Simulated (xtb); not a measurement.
ClK (SMILES [Cl][K]), singlet, from a rough starting geometry (GFN-xTB shapes and energies of metal compounds can be far from the true ones).

The xtb input:
```
$ xtb mol.xyz --gfn 2 --opt vtight --json

# file mol.xyz
2

K     -0.84316642    -0.69280062    -0.77268598
Cl     0.80281109     0.64435860     0.76786784
```

### Question
What is the computed total energy at the end of the optimisation (GFN2-xTB (xtb))?

### Answer
-4.8053 Eh

### Question
Give the HOMO-LUMO gap at the level GFN2-xTB.

### Answer
1.53 eV

### Question
What dipole moment does GFN2-xTB give?

### Answer
7.94 D
